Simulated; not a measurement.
C2H4O2Si can be A, `O=C1OC1[SiH3]`, or B, `O=C1C[SiH]1O`.

Computed with an electronic-structure code on PBE0-D4/def2-TZVP structures; ΔE is electronic, products minus reactants. CCSD(T)/CBS adds triple-zeta CCSD(T) − MP2 to the extrapolated MP2 energy (def2 sets, frozen cores). Functionals use def2-TZVPP. B3LYP here is the variant with VWN-RPA as its local correlation; programs differ in this. One conformer a species, not always the lowest.

Which is lower in electronic energy at CCSD(T)/CBS, and by how much? (Estimate.)

The calculation gave: B, by 101.1 kJ/mol.

Give E(B) − E(A) in kJ/mol with B3LYP-D4, B2PLYP, CCSD(T)/def2-TZVPP, PBE-D4, CCSD(T)/def2-SVP, r2SCAN-D4, PBE0-D4. (An estimate is asked.)

The calculation gave: B3LYP-D4 -93.2, B2PLYP -93.0, CCSD(T)/def2-TZVPP -91.0, PBE-D4 -89.8, CCSD(T)/def2-SVP -47.8, r2SCAN-D4 -95.1, PBE0-D4 -93.1. None reverses the order clearly.

Does the order hold for the free energy at 298.15 K (harmonic terms from PBE0-D4)? (Best estimate.)

The program gave: Yes: G(B) − G(A) = -93.7 kJ/mol, for one conformer each.

Largest T1 diagnostic: 0.016.

At CCSD(T), def2-SVP lies +53.2 kJ/mol from the extrapolated value and def2-TZVPP +10.1 kJ/mol. In def2-TZVPP, CCSD(T) changes the Hartree–Fock value by −10.9 kJ/mol (the triples alone add +1.0 kJ/mol) and MP2 changes it by −15.8 kJ/mol.

Wall-clock times of runs on species here (9 atoms): PBE-D4/def2-TZVPP single point (2 runs), 3.5 to 3.6 s each; CCSD(T)/def2-SVP single point (2 runs), 6 s each; PBE0-D4/def2-TZVP relaxation (2 runs), 41 to 55 s each; PBE0-D4/def2-TZVP vibrational analysis (2 runs), 2.9 to 3 min each. They ran on 2 threads of Arm Neoverse V1. The hosts were shared, so the times are rough. The program was a development build.
